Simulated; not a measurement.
Polarisabilities and homonuclear dispersion coefficients (atomic units). Calculated with a radial shooting solver on a logarithmic mesh with Libxc functionals: scalar-relativistic Kohn-Sham, exchange-only LDA, spin-unpolarised, spherical densities, finite nucleus; Fermi nuclear charge, rms radius of each element as measured or else 0.836 A^(1/3) + 0.57 fm. Response by self-consistent Sternheimer equations with the Hartree and adiabatic exchange-only LDA kernel, the relativistic mass of each level held fixed and spin-orbit coupling left out. For heavy and open-shell atoms this level of theory can miss by tens of per cent. "Uncoupled" leaves out the induced potential. Quadrupole and octupole values are given only where no p, d or f shell is open.

[
 {"species": "Ru", "configuration": "[Kr] 4d7 5s1", "alpha1 (bohr^3)": "66.02", "alpha1, uncoupled": "118.9", "C6": "638.9", "recommended alpha1": "72 +/- 10"},
 {"species": "Hs", "configuration": "[Rn] 5f14 6d6 7s2", "alpha1 (bohr^3)": "49.73", "alpha1, uncoupled": "108.8", "C6": "631.0", "recommended alpha1": "36 +/- 4"},
 {"species": "K3+", "configuration": "[Ne] 3s2 3p4", "alpha1 (bohr^3)": "3.041", "alpha1, uncoupled": "4.988", "C6": "8.342", "recommended alpha1": "-"},
 {"species": "Es+", "configuration": "[Rn] 5f11 7s1", "alpha1 (bohr^3)": "50.20", "alpha1, uncoupled": "89.16", "C6": "444.2", "recommended alpha1": "-"},
 {"species": "Cf3+", "configuration": "[Rn] 5f9", "alpha1 (bohr^3)": "7.881", "alpha1, uncoupled": "17.59", "C6": "56.02", "recommended alpha1": "-"},
 {"species": "Sn+", "configuration": "[Kr] 4d10 5s2 5p1", "alpha1 (bohr^3)": "27.92", "alpha1, uncoupled": "47.38", "C6": "216.5", "recommended alpha1": "-"},
 {"species": "Cr", "configuration": "[Ar] 3d5 4s1", "alpha1 (bohr^3)": "86.19", "alpha1, uncoupled": "154.2", "C6": "757.0", "recommended alpha1": "83 +/- 12"},
 {"species": "Pm+", "configuration": "[Xe] 4f5 6s1", "alpha1 (bohr^3)": "83.36", "alpha1, uncoupled": "190.9", "C6": "756.7", "recommended alpha1": "-"}
]

Recommended values: Schwerdtfeger and Nagle, table of static dipole polarisabilities (2023 update), measured or computed.

Beside tabulated values, note that spin-unpolarised runs miss the spin-polarisation part of the exchange energy of open shells.

Timing: 8 timed runs behind this took 0.21 to 3.4 s of wall time each (median 0.82 s), on one thread (processor not recorded).
